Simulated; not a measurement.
AlH2(CF3) (CH₂AlF₃). The state is a singlet with charge 0. Geometry PBE-D4/def2-SVP.

```xyz
7

Al    0.4042    1.0088   -0.4336
H     1.6428    1.6793    0.3117
H    -0.2479    1.5538   -1.7816
C    -0.3329   -0.7135    0.3440
F    -0.2416   -0.8014    1.7013
F     0.4077   -1.7570   -0.1652
F    -1.6323   -0.9699    0.0233
```

(1) Estimate the orbital energies around the gap (eV) with HF/def2-TZVP, PBE-D4/def2-TZVP, BLYP-D4/def2-TZVP, r2SCAN-D4/def2-TZVP, PBE0-D4/def2-SVP.

## Answers

(1) 
| orbital | HF/def2-TZVP | PBE-D4/def2-TZVP | BLYP-D4/def2-TZVP | r2SCAN-D4/def2-TZVP | PBE0-D4/def2-SVP |
| --- | --- | --- | --- | --- | --- |
| HOMO−5 | -17.66 | -10.18 | -10.09 | -10.56 | -11.91 |
| HOMO−4 | -17.65 | -10.02 | -9.95 | -10.51 | -11.89 |
| HOMO−3 | -17.30 | -9.98 | -9.91 | -10.49 | -11.70 |
| HOMO−2 | -15.74 | -9.41 | -9.34 | -9.93 | -11.33 |
| HOMO−1 | -12.60 | -7.87 | -7.81 | -8.23 | -9.18 |
| HOMO | -12.51 | -7.29 | -7.24 | -7.63 | -8.68 |
| LUMO | 0.46 | -2.96 | -2.89 | -2.65 | -2.17 |
| LUMO+1 | 2.81 | -0.50 | -0.49 | -0.04 | 0.63 |
| LUMO+2 | 3.29 | 0.01 | 0.09 | 0.54 | 1.04 |
| LUMO+3 | 4.14 | 0.35 | 0.47 | 0.75 | 1.60 |
| LUMO+4 | 5.66 | 1.62 | 1.71 | 2.13 | 2.83 |
| LUMO+5 | 6.22 | 2.10 | 2.08 | 2.97 | 3.79 |

Time and hardware: 5 timed runs behind this (inputs of 7 atoms) took 0.8 to 2.4 s of wall time each (median 1.3 s), on 4 threads of Intel Xeon Platinum 8259CL. For example: PBE0-D4/def2-SVP single point, 0.8 s; r2SCAN-D4/def2-TZVP single point, 2.4 s. Each time covers all that its run computed. The hosts were shared with other jobs. The program was a development build.
